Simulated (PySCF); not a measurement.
Vertical excitations of a molecule C₄H₇BFN from TDA-PBE0/def2-SVPD in PySCF 2.14.0, as energy in eV (oscillator strength): 4.39 (0.010), 5.83 (0.000), 6.42 (0.073), 6.74 (0.089), 7.07 (0.050), 7.35 (0.007), 7.53 (0.009), 7.66 (0.019), 8.00 (0.004), 8.07 (0.135). Lowest triplet (TDA): 3.24 eV. Coordinates come from a r2SCAN-D4/def2-SVP optimisation. One conformer was computed; it need not be the lowest.

Q: Which molecule gave these data?
A) C=C=CNB(C)F
B) NB1C=CC[C@H]1F
C) CB(F)C#CCN
D) CCC1=NCB1F

A: D, CCC1=NCB1F
